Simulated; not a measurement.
Reactions of Ge$_{2}$H$_{8}$Si, SMILES `[GeH3][SiH2][GeH3]`.

Gas-phase electronic energies from the program, PBE0-D4/def2-TZVP geometries. CCSD(T)/CBS is the MP2 limit (def2-TZVPP, def2-QZVPP) plus CCSD(T) − MP2 in def2-TZVPP, frozen cores. This one scheme is used for every species. DFT in def2-TZVPP. B3LYP here is the variant with VWN-RPA as its local correlation; programs differ in this. For Ga, Ge outer-core shells are correlated without core-valence functions, which leaves a few kJ/mol of doubt a bond. Scalar relativity is left out up to krypton. One conformer a species, not always the lowest.

```tsv
reaction	B3LYP-D4 (eV)	ωB97X-V (eV)
`[GeH3][SiH2][GeH3]` + `O=CO` → `O=C[O][GeH3]` + `[SiH3][GeH3]`	-0.11	-0.14
`[GeH3][SiH2][GeH3]` + `NC(O)(O)F` → `O[SiH2][GeH3]` + `N[C](O)(F)[GeH3]`	-0.27	-0.19
`[GeH3][SiH2][GeH3]` + H–F → `F[SiH2][GeH3]` + GeH₄	-1.04	-1.06
`[GeH3][SiH2][GeH3]` + `CC#N` → `N#[C][GeH3]` + `C[SiH2][GeH3]`	0.02	-0.03
`[GeH3][SiH2][GeH3]` + `C=C(N)[SiH3]` → `N[SiH2][GeH3]` + `C=[C]([SiH3])[GeH3]`	-0.47	-0.50
`[GeH3][SiH2][GeH3]` + `[NH2][AlH2]` → `[AlH2][NH][SiH2][GeH3]` + GeH₄	-0.28	-0.27
`[GeH3][SiH2][GeH3]` + `[GeH3][SiH2][GeH2][GeH3]` → `[GeH3][GeH2][SiH2][GeH2][GeH3]` + `[SiH3][GeH3]`	-0.20	-0.17
`[GeH3][SiH2][GeH3]` + `[NH2][Ga]([NH2])[F]` → `[NH2][Ga]([F])[GeH3]` + `N[SiH2][GeH3]`	-0.37	-0.31
`[GeH3][SiH2][GeH3]` + `OC(F)(F)F` → `FC(F)(F)[O][GeH3]` + `[SiH3][GeH3]`	-0.14	-0.17
`[GeH3][SiH2][GeH3]` + `C=N` → `C=N[SiH2][GeH3]` + GeH₄	-0.13	-0.11
```

(1) Give the CCSD(T)/CBS values in the same order. (An estimate is asked.)

Largest T1 diagnostic: 0.016, for `O=CO`.

Answers

(1) Computed: -0.10, -0.28, -0.96, -0.06, -0.60, -0.26, -0.19, -0.28, -0.09, -0.07 eV.

Wall-clock times of runs on species here (2 to 17 atoms): PBE0-D4/def2-TZVPP single point (26 runs), 0.15 to 7 s each on 2 to 6 threads, plus one NVIDIA H100 GPU for 2 of the runs; PBE0-D4/def2-TZVP vibrational analysis (22 runs), 1.2 s to 5.2 min each on 2 to 4 threads, plus one NVIDIA H100 GPU for one of the runs. They ran on various AMD EPYC, Arm Neoverse and Intel Xeon processors (where recorded). Some hosts and some GPUs were shared with other jobs. The program was a development build.
